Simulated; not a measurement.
Reactions of F$_{3}$H$_{3}$OSiSn (`[F][Sn]([F])([F])[O][SiH3]`).

Computed with an electronic-structure code on PBE0-D4/def2-TZVP structures; ΔE is electronic, products minus reactants. CCSD(T)/CBS is the MP2 limit (def2-TZVPP, def2-QZVPP) plus CCSD(T) − MP2 in def2-TZVPP, frozen cores. This one scheme is used for every species. Functionals use def2-TZVPP. Elements past krypton have def2 core potentials. For Ga, Se, Sn outer-core shells are correlated without core-valence functions, which leaves a few kJ/mol of doubt a bond. Scalar relativity is left out up to krypton. Each species was taken in one conformer, which may not be the lowest.

| reaction | HF/CBS(def2) (eV) | CCSD/CBS(def2) (eV) | r2SCAN-D4 (eV) | PBE0-D4 (eV) | CCSD(T)/CBS(def2) (eV) |
| --- | --- | --- | --- | --- | --- |
| `[F][Sn]([F])([F])[O][SiH3]` + `C[SiH2][SiH]1[CH2][AlH]1` → `[SiH3][SiH2][SiH]1[CH2][AlH]1` + `C[O][Sn]([F])([F])[F]` | 2.14 | 1.98 | 1.82 | 1.72 | 1.94 |
| `[F][Sn]([F])([F])[O][SiH3]` + `NC[SeH]` → `NC[Se][SiH3]` + `[OH][Sn]([F])([F])[F]` | 0.61 | 0.34 | 0.22 | 0.15 | 0.29 |
| `[F][Sn]([F])([F])[O][SiH3]` + `[CH3][Al]([F])[SH]` → `[F][Al]([SiH3])[SH]` + `C[O][Sn]([F])([F])[F]` | 2.18 | 2.07 | 1.94 | 1.81 | 2.04 |
| `[F][Sn]([F])([F])[O][SiH3]` + `C#N` → `N#[C][Sn]([F])([F])[F]` + `O[SiH3]` | 0.45 | 0.41 | 0.37 | 0.31 | 0.40 |
| `[F][Sn]([F])([F])[O][SiH3]` + `C=C(O)F` → `C=C(F)O[SiH3]` + `[OH][Sn]([F])([F])[F]` | 0.22 | 0.16 | 0.10 | 0.11 | 0.14 |
| `[F][Sn]([F])([F])[O][SiH3]` + `C=CCF` → `C=[CH][Sn]([F])([F])[F]` + `FCO[SiH3]` | 0.60 | 0.54 | 0.47 | 0.43 | 0.53 |
| `[F][Sn]([F])([F])[O][SiH3]` + `C=[CH][AlH][F]` → `[F][SnH]([F])[O][SiH3]` + `C=[CH][Al]([F])[F]` | -1.63 | -1.68 | -1.66 | -1.65 | -1.65 |
| `[F][Sn]([F])([F])[O][SiH3]` + `N#[C][Ga]([Cl])[Cl]` → `N#[C][Sn]([F])([F])[F]` + `[SiH3][O][Ga]([Cl])[Cl]` | -0.01 | 0.00 | -0.03 | -0.03 | -0.01 |
| `[F][Sn]([F])([F])[O][SiH3]` + `C[N](C)[Sn][Cl]` → `C[N](C)[Sn]([F])([F])[F]` + `[SiH3][O][Sn][Cl]` | -0.20 | -0.18 | -0.14 | -0.17 | -0.15 |
| `[F][Sn]([F])([F])[O][SiH3]` + `C[NH][AlH][F]` → `[F][Sn]([F])([F])[F]` + `C[NH][AlH][O][SiH3]` | 0.21 | 0.28 | 0.17 | 0.20 | 0.28 |

Largest T1 diagnostic: 0.017, for `C[N](C)[Sn][Cl]`.

Wall times of runs on species here (3 to 14 atoms): PBE0-D4/def2-TZVPP single point (28 runs), 0.3 to 10 s each on 2 to 8 threads, plus one NVIDIA H100 GPU for one of the runs; CCSD(T)/def2-QZVPP single point (3 runs), 3.6 to 19 s each on 2 threads, plus one NVIDIA H100 GPU for 2 of the runs; PBE0-D4/def2-TZVP relaxation (28 runs), 1.3 s to 1.9 min each on 2 to 8 threads, plus one NVIDIA H100 GPU for one of the runs; PBE0-D4/def2-TZVP vibrational analysis (24 runs), 3.6 s to 2.9 min each on 2 to 8 threads, plus one NVIDIA H100 GPU for one of the runs. They ran on various AMD EPYC and Arm Neoverse processors (where recorded). Some hosts and some GPUs were shared with other jobs. The program was a development build.
